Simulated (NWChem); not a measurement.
System: C₂H₉AlO; SMILES of its parts O.[AlH]([CH3])[CH3]

Input file for NWChem:

```
start job
memory heap 200 mb stack 900 mb global 1100 mb
geometry units angstroms noautosym nocenter noautoz
  Al    -0.189509     0.079780     0.477000
  H      0.185174     0.049820     2.048216
  C     -0.904456     1.759239    -0.262009
  H     -0.351641     2.647884     0.086916
  H     -1.954948     1.904274     0.046637
  H     -0.895157     1.774878    -1.365337
  C     -0.728716    -1.638408    -0.350506
  H     -0.670791    -1.627230    -1.453924
  H     -1.783458    -1.860267    -0.108840
  H     -0.149786    -2.508740     0.006469
  O      1.769571     0.061203    -0.149671
  H      1.983181    -0.756378    -0.619386
  H      2.374507     0.114193     0.602447
end
basis spherical
  * library def2-svp
end
dft
  xc xpbe96 cpbe96
  iterations 150
end
property
  efieldgrad
end
task dft property
```

NWChem printed, in part:

```
             Northwest Computational Chemistry Package (NWChem) 7.3.0
             --------------------------------------------------------

                             Geometry "geometry" -> ""
                             -------------------------

 Output coordinates in angstroms (scale by  1.889725989 to convert to a.u.)

  No.       Tag          Charge          X              Y              Z
 ---- ---------------- ---------- -------------- -------------- --------------
    1 Al                  13.0000    -0.18950900     0.07978000     0.47700000
    2 H                    1.0000     0.18517400     0.04982000     2.04821600
    3 C                    6.0000    -0.90445600     1.75923900    -0.26200900
    4 H                    1.0000    -0.35164100     2.64788400     0.08691600
    5 H                    1.0000    -1.95494800     1.90427400     0.04663700
    6 H                    1.0000    -0.89515700     1.77487800    -1.36533700
    7 C                    6.0000    -0.72871600    -1.63840800    -0.35050600
    8 H                    1.0000    -0.67079100    -1.62723000    -1.45392400
    9 H                    1.0000    -1.78345800    -1.86026700    -0.10884000
   10 H                    1.0000    -0.14978600    -2.50874000     0.00646900
   11 O                    8.0000     1.76957100     0.06120300    -0.14967100
   12 H                    1.0000     1.98318100    -0.75637800    -0.61938600
   13 H                    1.0000     2.37450700     0.11419300     0.60244700

 Effective nuclear repulsion energy (a.u.)     167.5747514737

  pbe96 is a nonlocal functional; adding pw91lda local functional.
                              NWChem Property Module
                              ----------------------

  itol2e modified to match energy
  convergence criterion.

                                 NWChem DFT Module
                                 -----------------

 Summary of "ao basis" -> "ao basis" (spherical)
 ------------------------------------------------------------------------------
       Tag                 Description            Shells   Functions and Types
 ---------------- ------------------------------  ------  ---------------------
 Al                         def2-svp                 8       18   4s3p1d
 H                          def2-svp                 3        5   2s1p
 C                          def2-svp                 6       14   3s2p1d
 O                          def2-svp                 6       14   3s2p1d

  itol2e modified to match energy
  convergence criterion.

            General Information
            -------------------
          SCF calculation type: DFT
          Wavefunction type:  closed shell.
          No. of atoms     :    13
          No. of electrons :    42
           Alpha electrons :    21
            Beta electrons :    21
          Charge           :     0
          Spin multiplicity:     1
          Use of symmetry is: off; symmetry adaption is: off
          Maximum number of iterations: 150
          AO basis - number of functions:   105
                     number of shells:    53
          Convergence on energy requested:  1.00D-07
          Convergence on density requested:  1.00D-05
          Convergence on gradient requested:  5.00D-04

              XC Information
              --------------
          PerdewBurkeErnzerhof Exchange Functional  1.000
            Perdew 1991 LDA Correlation Functional  1.000 local
           PerdewBurkeErnz. Correlation Functional  1.000 non-local

[...]

          -----------------------
          Electric field gradient
          -----------------------

 1 a.u. = 0.324123 10**(16) esu/cm**3  ( or statvolts/cm**2 ) = 0.97174 10**(22) v/m**2

 ------------------------------------------------------------
   Atom      X         Y         Z
 ------------------------------------------------------------
    1 Al  -0.35812   0.15076   0.90140
 ------------------------------------------------------------

 Electric field gradient in molecular frame (a.u.)
         XX             YY             ZZ             XY             XZ             YZ
 ------------------------------------------------------------------------------------------
       -0.700608       0.469538       0.231069      -0.086455       0.436551       0.012128

 Principal components (a.u.) and orientation
 of principal axis w.r.t. absolute frame                      Asymmetry parameter eta
 --------------------------------------------------------------------------------------
       -0.878534       0.480342       0.398192                       0.093508

        0.928497      -0.151020       0.339245
        0.062839       0.964292       0.257280
       -0.365985      -0.217566       0.904831

 ------------------------------------------------------------
   Atom      X         Y         Z
 ------------------------------------------------------------
    2 H    0.34993   0.09415   3.87057
 ------------------------------------------------------------

 Electric field gradient in molecular frame (a.u.)
         XX             YY             ZZ             XY             XZ             YZ
 ------------------------------------------------------------------------------------------
        0.037782       0.055981      -0.093763       0.000228      -0.034099       0.002975

 Principal components (a.u.) and orientation
 of principal axis w.r.t. absolute frame                      Asymmetry parameter eta
 --------------------------------------------------------------------------------------
       -0.102132       0.056059       0.046072                       0.097783

        0.236770      -0.042690       0.970627
       -0.018618       0.998651       0.048464
        0.971387       0.029546      -0.235656

 ------------------------------------------------------------
   Atom      X         Y         Z
 ------------------------------------------------------------
    3 C   -1.70917   3.32448  -0.49513
 ------------------------------------------------------------

 Electric field gradient in molecular frame (a.u.)
         XX             YY             ZZ             XY             XZ             YZ
 ------------------------------------------------------------------------------------------
       -0.051313       0.106421      -0.055108      -0.092975       0.042349      -0.079615

 Principal components (a.u.) and orientation
 of principal axis w.r.t. absolute frame                      Asymmetry parameter eta
 --------------------------------------------------------------------------------------
        0.183468      -0.097086      -0.086381                       0.058349

       -0.398839       0.856727       0.327026
        0.846271       0.206510       0.491100
       -0.353205      -0.472623       0.807387

 ------------------------------------------------------------
   Atom      X         Y         Z
 ------------------------------------------------------------
    4 H   -0.66451   5.00378   0.16425
 ------------------------------------------------------------

 Electric field gradient in molecular frame (a.u.)
         XX             YY             ZZ             XY             XZ             YZ
 ------------------------------------------------------------------------------------------
        0.034873      -0.138753       0.103880      -0.189025      -0.068683      -0.120197

 Principal components (a.u.) and orientation
 of principal axis w.r.t. absolute frame                      Asymmetry parameter eta
 --------------------------------------------------------------------------------------
       -0.306534       0.160521       0.146013                       0.047327

        0.507380       0.607886      -0.610770
        0.800377      -0.595083       0.072617
        0.319316       0.525691       0.788471

 ------------------------------------------------------------
   Atom      X         Y         Z
 ------------------------------------------------------------
    5 H   -3.69432   3.59856   0.08813
 ------------------------------------------------------------

 Electric field gradient in molecular frame (a.u.)
         XX             YY             ZZ             XY             XZ             YZ
 ------------------------------------------------------------------------------------------
       -0.261273       0.148318       0.112955       0.052879       0.121342      -0.021575

 Principal components (a.u.) and orientation
 of principal axis w.r.t. absolute frame                      Asymmetry parameter eta
 --------------------------------------------------------------------------------------
       -0.304310       0.158690       0.145620                       0.042949

        0.950995      -0.038304       0.306825
       -0.124590       0.860710       0.493616
       -0.282995      -0.507653       0.813758

 ------------------------------------------------------------
   Atom      X         Y         Z
 ------------------------------------------------------------
    6 H   -1.69160   3.35403  -2.58011
 ------------------------------------------------------------

 Electric field gradient in molecular frame (a.u.)
         XX             YY             ZZ             XY             XZ             YZ
 ------------------------------------------------------------------------------------------
        0.148184       0.157772      -0.305956      -0.005656       0.005922       0.003130

[...]
```

Level: PBE/def2-SVP. Geometry: optimised at PBE0/def2-SVP. NWChem prints the field gradient with the sign opposite to the second derivative of the potential.
